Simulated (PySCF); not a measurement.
Cards and structures have been mixed up. Pair them.

Structures:
1. `C(C)(N)C`
2. `FCC[SiH2][SiH3]`
3. `C1C[C@@H](C(=S)C)[SiH2]1`
4. `CC#C[C@@]([SiH3])(C#N)C=O`
5. `C[N](C)[W](=[NH])(=[NH])[N](C)C`

Card P (geometry PBE0-D3(BJ)/def2-SVP):
* Rotational constants A, B, C: 1.385, 0.883, 0.851 GHz
* Static isotropic polarisability (B3LYP/def2-SVPD): 133.2 au
* HOMO energy (B3LYP/def2-SVPD): -5.73 eV
* Dipole moment (B3LYP/def2-SVPD): 0.83 D
* Lowest singlet excitation (TDDFT B3LYP/def2-SVPD): 4.16 eV (298 nm, f = 0.006)

Card Q (geometry GFN2-xTB):
* Rotational constants A, B, C: 8.421, 8.040, 4.709 GHz
* Static isotropic polarisability (PBE0/def2-SVPD): 48.7 au
* Largest of the computed one-bond spin–spin couplings (means over like bonds) (B3LYP/pcJ-1, spin–dipole term left out for some pairs): 13C–1H +135.8, 13C–1H +131.7 (×6), 15N–1H -66.1 (×2), 13C–13C +37.5 (×2), 15N–13C -4.8 Hz
* HOMO energy (PBE0/def2-SVPD): -6.86 eV
* Strongest line among the 8 lowest singlet transitions (TDDFT PBE0/def2-SVPD): S4 at 7.67 eV (162 nm, f = 0.100)
* Dipole moment (PBE0/def2-SVPD): 1.24 D
* Lowest triplet excitation (Tamm–Dancoff) (TDA PBE0/def2-SVPD): 5.97 eV

Card R (geometry GFN2-xTB):
- Rotational constants A, B, C: 1.750, 0.879, 0.842 GHz
- Static isotropic polarisability (PBE0/def2-SVPD): 103.1 au
- Point group: C1
- Lowest triplet excitation (Tamm–Dancoff) (TDA PBE0/def2-SVPD): 3.63 eV
- Lowest singlet excitation (TDDFT PBE0/def2-SVPD): 4.23 eV (293 nm, f = 0.002)

Card S (geometry GFN2-xTB):
* Rotational constants A, B, C: 3.863, 2.015, 1.443 GHz
* Static isotropic polarisability (PBE0/def2-SVPD): 83.5 au
* Lowest triplet excitation (Tamm–Dancoff) (TDA PBE0/def2-SVPD): 6.25 eV
* Core binding energies (ΔSCF SCAN, pcX-2 on the ionised atom, pcseg-1 elsewhere, spin-free X2C, 2p3/2 from a spin–orbit splitting computed afterwards within the 2p shell): Si2p3/2 106.3, Si2p3/2 106.3, C1s 290.4, C1s 293.1, F1s 692.3, Si1s 1846.0, Si1s 1846.0 eV
* Isotropic shieldings of nuclei other than C and H, by class (GIAO PBE0/pcSseg-1): 410 (1 F), 427 (1 Si), 463 (1 Si) ppm
* Lowest singlet excitation (TDDFT PBE0/def2-SVPD): 7.14 eV (174 nm, f = 0.029)

Card T (geometry GFN2-xTB):
* Rotational constants A, B, C: 2.802, 1.281, 1.093 GHz
* Static isotropic polarisability (PBE0/def2-SVPD): 107.3 au
* Strongest line among the 8 lowest singlet transitions (TDDFT PBE0/def2-SVPD): S3 at 5.00 eV (248 nm, f = 0.222)
* 13C chemical shifts (computed TMS as zero) by class (GIAO PBE0/pcSseg-1): 266.7 (1 C), 58.6 (1 C), 41.4 (1 C), 28.2 (1 C), 3.8 (1 C) ppm
* Point group: C1

Each SMILES stands for a single optimised conformer of the isolated species (atoms past krypton carry core potentials, spin–orbit coupling is left out). Electronic properties by PySCF. NMR classes are plain means over equivalent atoms (diastereotopic ones count apart unless rotation or inversion swaps them), as if these changed places fast.

Problem. Which card belongs to which structure?

Solution. P = 5, Q = 1, R = 4, S = 2, T = 3. What ties each card to its structure:
- 1 (card Q), C3H9N, monoisotopic mass 59.1 u, 4 heavy atoms: an asymmetric top with C = 4.709 GHz, the highest such constant on the cards; polarisability 48.7 au for 34 electrons; dipole 1.24 D.
- 2 (card S), C2H9FSi2, monoisotopic mass 108.0 u, 5 heavy atoms: core lines of C, F and Si; an asymmetric top with C = 1.443 GHz; polarisability 83.5 au for 58 electrons.
- 3 (card T), C5H10SSi, monoisotopic mass 130.0 u, 7 heavy atoms: 5 C in 5 classes; the least shielded carbon (266.7 ppm) is a thiocarbonyl carbon; an asymmetric top with C = 1.093 GHz; polarisability 107.3 au for 70 electrons.
- 4 (card R), C6H7NOSi, monoisotopic mass 137.0 u, 9 heavy atoms: an asymmetric top with C = 0.842 GHz, the lowest such constant on the cards; polarisability 103.1 au for 72 electrons.
- 5 (card P), C4H14N4W, monoisotopic mass 302.1 u, 9 heavy atoms: an asymmetric top with C = 0.851 GHz; polarisability 133.2 au for 140 electrons; dipole 0.83 D.

Timing: 10 timed runs behind this (inputs of 13 to 23 atoms) took 11 s to 22 min of wall time each (median 60 s), on one thread of Arm Neoverse N1 or Arm Neoverse V1 (where recorded). Of these: B3LYP/pcJ-1 indirect spin-spin coupling (13 atoms), 17 s; PBE0/pcSseg-1 NMR shielding (2 runs, 14 to 17 atoms), 21 to 60 s each; TDDFT PBE0/def2-SVPD (4 runs, 13 to 17 atoms), 11 s to 1.9 min each; TDDFT B3LYP/def2-SVPD (23 atoms), 4.5 min; PBE0-D3(BJ)/def2-SVP geometry optimisation (23 atoms), 22 min. The times give a sense of scale, and aren't a controlled comparison. Some hosts were shared, so the times are rough.
